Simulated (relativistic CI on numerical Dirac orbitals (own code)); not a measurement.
**Line list: Forbidden lines, Md XLI**

Method of calculation: Dirac-Coulomb-Breit CI, KLI orbitals optimised for each configuration, a model potential for QED, unscaled Slater integrals (own radial code, finite nucleus).

Configurations in the expansion (outside the closed core [Kr]): 4d10.4f14.5s, 4d10.4f14.5p, 4d10.4f14.5d, 4d10.4f13.5s2, 4d10.4f14.5f, 4d10.4f14.5g, 4d10.4f13.5s.5p, 4d10.4f13.5s.5d, 4d10.4f14.6s, 4d9.4f14.5s2, 4d10.4f14.6p, 4d10.4f13.5s.5f, 4d10.4f14.6d, 4d9.4f14.5s.5p, 4d10.4f13.5s.6s, 4d10.4f14.6f, 4d10.4f14.7s. Double excitations out of closed p, d and f shells are left out; levels of such configurations are missing from the list, as are those of other unlisted configurations, and high levels can miss mixing partners.

| λ vac (nm) | Lower | Upper | Type | A (s⁻¹) | gf | Branching (%) |
| --- | --- | --- | --- | --- | --- | --- |
| 2.5564 | 4d10.4f14.5s 2S_1/2 [1] | 4d10.4f13.5s.5p 2D_3/2 [17] | E2 | 2.07e+08 | 8.11e-05 | 87.1 |
| 4.6568 | 4d10.4f14.5s 2S_1/2 [1] | 4d10.4f13.5s2 2F°_7/2 [4] | E3 | 2.42e+02 | 6.28e-10 | 100.0 |
| 8.8997 | 4d10.4f13.5s.5p 4D_7/2 [6] | 4d10.4f13.5s.5p 4G_11/2 [16] | E2 | 1.99e+06 | 2.83e-05 | 13.3 |
| 9.0077 | 4d10.4f13.5s.5p 4G_5/2 [11] | 4d10.4f13.5s.5p 4D_1/2 [24] | E2 | 2.25e+06 | 5.48e-06 | 15.0 |
| 9.2432 | 4d10.4f13.5s.5p 2D_5/2 [9] | 4d10.4f13.5s.5p 2D_3/2 [17] | M1 | 1.12e+07 | 5.72e-05 | 4.7 |
| 9.3423 | 4d10.4f13.5s.5p 2G_9/2 [7] | 4d10.4f13.5s.5p 4G_11/2 [16] | E2 | 9.49e+05 | 1.49e-05 | 6.4 |
| 9.3423 | 4d10.4f13.5s.5p 2G_9/2 [7] | 4d10.4f13.5s.5p 4G_11/2 [16] | M1 | 1.11e+07 | 1.75e-04 | 74.7 |
| 9.3443 | 4d10.4f13.5s.5p 2G_7/2 [8] | 4d10.4f13.5s.5p 4G_11/2 [16] | E2 | 8.10e+05 | 1.27e-05 | 5.4 |
| 9.4853 | 4d10.4f13.5s.5p 2D_5/2 [13] | 4d10.4f13.5s.5p 4D_1/2 [24] | E2 | 1.27e+06 | 3.42e-06 | 8.4 |
| 9.5278 | 4d10.4f13.5s.5p 4F_3/2 [14] | 4d10.4f13.5s.5p 4D_1/2 [24] | M1 | 1.08e+07 | 2.94e-05 | 71.9 |
| 60.650 | 4d10.4f13.5s2 2F°_7/2 [4] | 4d10.4f13.5s2 2F°_5/2 [5] | M1 | 6.86e+04 | 2.27e-05 | 99.4 |

Terms are leading LS components. Brackets give the number of a level in order of energy, since labels repeat. The list gives strong lines, with weight on those to low levels. Levels whose partners in the same complex of configurations lie outside the list can be far off, and so can their lines. Rates are taken at the computed energies, electric ones in the length gauge.

At this charge energies of transitions that change n are usually good to better than 1 %, and those within a shell (Δn = 0) to a few per cent.

Question: From the table, what is the radiative lifetime of 4d10.4f13.5s.5p 4G_11/2?

Answer: The listed rates from this level add up to about 1.49e+07 s⁻¹, 100 % of its decay; with all channels τ = 6.71e-08 s.

LS names give the leading component of a level, which can be under half, so a name can repeat, a term be missing and a line seem to break the LS rules.

The calculation behind this took 1.7 s of wall time on one thread of AMD EPYC 7R43 (Zen 3). The host was shared, so the time is rough.
